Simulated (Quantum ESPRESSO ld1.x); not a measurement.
ld1.x (Quantum ESPRESSO 7.5) input

```
 &input
    zed=84.0,
    iswitch=1,
    rel=2,
    dft='BLYP',
    config='[Kr] 4d10 4f6',
    rel_dist='average',
    verbosity='high',
    lsmall=.true.,
    prefix='ld1',
    max_out_wfc=37,
    file_charge='ld1.rho',
 /
```

It prints, in part:

```
     Program LD1 v.7.5 starts

     --------------------------- All-electron run ----------------------------

     dirac relativistic calculation

     atomic number is 84.00
     dft =BLYP   lsd =0 sic =0 latt =0  beta=0.20 tr2=1.0E-14
     Exchange-correlation= BLYP
                           (   1   3   1   3   0   0   0)
     mesh =2131 r(mesh) = 100.40211 a.u. xmin = -8.00 dx = 0.00800
     1 Ry =  13.60569312 eV, c = 137.03599908

     n l j   nl                  e(Ry)          e(Ha)          e(eV)
     Spin orbit split results
     1 0 0.5 1S 1( 2.00)   -6928.077936456   -3464.038968228 -94261.3023356
     2 0 0.5 2S 1( 2.00)   -1317.569873694    -658.784936847 -17926.4513696
     2 1 0.5 2P 1( 2.00)   -1269.579842875    -634.789921437 -17273.5137373
     2 1 1.5 2P 1( 4.00)   -1088.919779062    -544.459889531 -14815.5083495
     3 0 0.5 3S 1( 2.00)    -382.154281806    -191.077140903  -5199.4738839
     3 1 0.5 3P 1( 2.00)    -360.593886735    -180.296943368  -4906.1297649
     3 1 1.5 3P 1( 4.00)    -319.730552109    -159.865276054  -4350.1557740
     4 0 0.5 4S 1( 2.00)    -146.416915849     -73.208457924  -1992.1036251
     4 1 0.5 4P 1( 2.00)    -136.947313747     -68.473656874  -1863.2631249
     4 1 1.5 4P 1( 4.00)    -125.648181227     -62.824090613  -1709.5305952
     3 2 1.5 3D 1( 4.00)    -284.736051763    -142.368025882  -3874.0313413
     3 2 2.5 3D 1( 6.00)    -276.104771779    -138.052385890  -3756.5967946
     4 2 1.5 4D 1( 4.00)    -110.362953480     -55.181476740  -1501.5644772
     4 2 2.5 4D 1( 6.00)    -108.116741348     -54.058370674  -1471.0032042
     4 3 2.5 4F 1( 2.57)     -88.784080186     -44.392040093  -1207.9689492
     4 3 3.5 4F 1( 3.43)     -88.177159986     -44.088579993  -1199.7113792
     Averaged results
     1 0     1S 1( 2.00)   -6928.077936456   -3464.038968228 -94261.3023356
     2 0     2S 1( 2.00)   -1317.569873694    -658.784936847 -17926.4513696
     2 1     2P 1( 6.00)   -1149.139800333    -574.569900167 -15634.8434788
     3 0     3S 1( 2.00)    -382.154281806    -191.077140903  -5199.4738839
     3 1     3P 1( 6.00)    -333.351663651    -166.675831825  -4535.4804377
     4 0     4S 1( 2.00)    -146.416915849     -73.208457924  -1992.1036251
     4 1     4P 1( 6.00)    -129.414558734     -64.707279367  -1760.7747718
     3 2     3D 1(10.00)    -279.557283773    -139.778641886  -3803.5706133
     4 2     4D 1(10.00)    -109.015226201     -54.507613101  -1483.2277134
     4 3     4F 1( 6.00)     -88.437268643     -44.218634322  -1203.2503378

     final scf error:  9.6E-15 reached in  36 iterations

     Etot =  -43446.466776 Ry,  -21723.233388 Ha, -591119.294227 eV

     Ekin =   51237.698399 Ry,   25618.849200 Ha,  697124.400751 eV
     Encl = -105989.733483 Ry,  -52994.866742 Ha,-1442063.787963 eV
     Eh   =   12031.258792 Ry,    6015.629396 Ha,  163693.615013 eV
     Exc  =    -725.690484 Ry,    -362.845242 Ha,   -9873.522028 eV
```

Run on one thread of a shared host, so times are rough (Intel(R) Xeon(R) Processor @ 2.60GHz): 0.51 s of CPU time, 1.7 s wall, 36 iterations on 2131 mesh points.
